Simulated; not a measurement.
The gradient vanishes at this geometry of [H2Sb]+.

```xyz
3

Sb     0.0034     0.5670     0.0161
H     -1.4772    -0.2749     0.0065
H      1.4736    -0.2921    -0.0226
```
Charge +1, spin multiplicity 3.

**Question.** A frequency calculation with B3LYP (VWN5)/def2-TZVP with def2 ECPs, unrestricted as run follows. What does it show?

**Answer.** Minimum. Modes (cm⁻¹): 710, 1854, 1928. At this level the state lies 123.0 kJ/mol above the end found at multiplicity 1. At this point <S²> = 2.00. Spin–orbit coupling is left out, which matters for heavy atoms.
